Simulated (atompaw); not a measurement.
**tantalum (Ta): PAW (atompaw) pseudisation with PBE, scalar-relativistic reference atom.**

- Element: tantalum
- Generator: atompaw 4.2.0.5
- Type: PAW
- Functional: PBE
- Relativity: scalar-relativistic
- Frozen core: [Kr] 4d10 4f14
- Valence charge: 13
- Reference configuration: 5s2 5p6 5d3 6s1.5 6p0 (charge +0.5)
- Partial waves: 5s (bound): rc 1.75 bohr; 6s (bound): rc 2.20 bohr; 5p (bound): rc 2.30 bohr; 6p (bound, empty): rc 2.15 bohr; 5d (bound): rc 2.85 bohr; 5d channel at -0.1 Ry: rc 2.85 bohr
- Local potential: ultrasoft scheme with l = 3 at 0.5 Ry, radius 2.60 bohr
- Core correction: smooth core density matched at 2.65 bohr
- Augmentation charge: sinc compensation charge, radius 2.25 bohr; PAW radius 2.85 bohr; waves and projectors: custom polynom vanderbiltortho

All-electron outer shells of the reference configuration (PBE, scalar-relativistic, ld1.x):

| shell | level (eV) | outermost node (bohr) | outermost maximum (bohr) |
| --- | --- | --- | --- |
| 5s | -76.44 | 0.54 | 0.98 |
| 5p | -42.85 | 0.58 | 1.13 |
| 4f | -28.14 | – | 0.44 |
| 6s | -8.44 | 1.32 | 2.71 |
| 5d | -6.91 | 0.65 | 1.58 |
| 6p | -3.89 | 1.59 | 3.66 |

(1) Estimate the cutoffs (Ry, on a coarse ladder) from which the occupation-weighted sum of valence levels, in a spherical-Bessel basis at the reference potential, stays within 10 and 1 mRy of its value at 400 Ry.

(2) Does the potential have ghost states?

(3) Is the overlap operator S = 1 + Σ q|β⟩⟨β| positive definite (Bessel basis up to 400 Ry)?

## Answers

(1) 21 Ry and 35 Ry.

(2) No extra level below or beside the all-electron valence levels (s, p, d, f tested).

(3) Yes: its lowest eigenvalue is 0.61 (s channel).

Timing: the atompaw run behind this took 52 s of wall time on one thread (processor not recorded).
